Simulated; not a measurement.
Consider the formal exchange of groups at the Se–C bond: `[SeH][CH]1[CH2][GeH2]1` + `C1OCS1` → `[SeH]C1OCS1` + `[CH2]1[CH2][GeH2]1`.

Program: an electronic-structure code. Geometries: PBE0-D4/def2-TZVP. ΔE: electronic, gas phase. CCSD(T)/CBS adds triple-zeta CCSD(T) − MP2 to the extrapolated MP2 energy (def2 sets, frozen cores). DFT in def2-TZVPP. For Ge, Se outer-core shells are correlated without core-valence functions, which leaves a few kJ/mol of doubt a bond. Scalar relativity is left out up to krypton. Each species was taken in one conformer, which may not be the lowest.

| level | ΔE (kJ/mol) |
| --- | --- |
| PBE0-D4 | -11.6 |
| B2PLYP | -10.7 |
| PBE | -17.1 |
| SCS-MP2/def2-TZVPP | -6.0 |
| CCSD(T)/def2-TZVPP | -8.0 |
| HF/def2-QZVPP | 0.5 |
| MP2/CBS(def2) | -8.8 |
| CCSD/CBS(def2) | -6.6 |

(1) What does CCSD(T)/CBS give? (Estimate.)

Largest T1 diagnostic among the species: 0.012.

## Answers

(1) The program gave: -8.8 kJ/mol. The listed levels differ from it by -2.8, -1.9, -8.3, 2.8, 0.8, 9.3, 0.0, 2.2 kJ/mol.

From PBE to PBE0 (25 % exact exchange), in def2-TZVPP and without D4, ΔE moves by +5.8 kJ/mol. In def2-TZVPP, CCSD(T) changes the Hartree–Fock value by −8.3 kJ/mol (the triples alone add −2.2 kJ/mol) and MP2 changes it by −8.2 kJ/mol.

CCSD(T)/CBS has its own doubt, a few kJ/mol and more with outer-core shells, so smaller differences from it don't rank the levels.

Wall-clock times of runs on species here (8 to 10 atoms): PBE0-D4/def2-TZVPP single point (4 runs), 1.7 to 3.9 s each; CCSD(T)/def2-TZVPP single point (4 runs), 16 s to 4.5 min each. They ran on 2 to 4 threads of Arm Neoverse V1 or Intel Xeon Platinum 8581C. The hosts were shared, and the program was a development build.
